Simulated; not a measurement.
Values are calculated unless marked as measured or tabulated.
Species: the uranium ion U2+. Configuration: [Rn] 5f3.5 6d0.5 (fractional occupations, a model configuration). Code: a radial shooting solver on a logarithmic mesh with Libxc functionals. Model: Dirac Kohn-Sham, BLYP, spin-unpolarised, spherical densities, finite nucleus; open shells fill j = l - 1/2 first; Fermi nuclear charge, rms radius 5.8571 fm.

Normalised radial functions P(r) = r R(r) (large component), r in bohr:

r	6d3/2	6d5/2
0.001885	0.0001	0.0000
0.002997	0.0002	0.0001
0.004805	0.0007	0.0003
0.007642	0.0020	0.0012
0.01215	0.0059	0.0042
0.01933	0.0168	0.0132
0.03074	0.0432	0.0364
0.04929	0.0924	0.0828
0.07839	0.1353	0.1291
0.1247	0.0760	0.0842
0.1983	-0.1211	-0.1035
0.3153	-0.1582	-0.1635
0.5015	0.1671	0.1393
0.8041	0.2544	0.2627
1.279	-0.2401	-0.1910
2.034	-0.6456	-0.6171
3.235	-0.5411	-0.5563
5.144	-0.1979	-0.2191
8.248	-0.0211	-0.0257

6d3/2: eigenvalue -13.842 eV, 3 radial nodes at r = 0.152, 0.408, 1.06 bohr, <r> = 2.79 bohr, 90 % of the charge inside 4.18 bohr. 6d5/2 (empty): eigenvalue -13.226 eV, 3 radial nodes at r = 0.157, 0.421, 1.09 bohr, <r> = 2.90 bohr, 90 % of the charge inside 4.34 bohr.

The calculation behind this took 0.19 s (wall time) on one thread (processor not recorded).
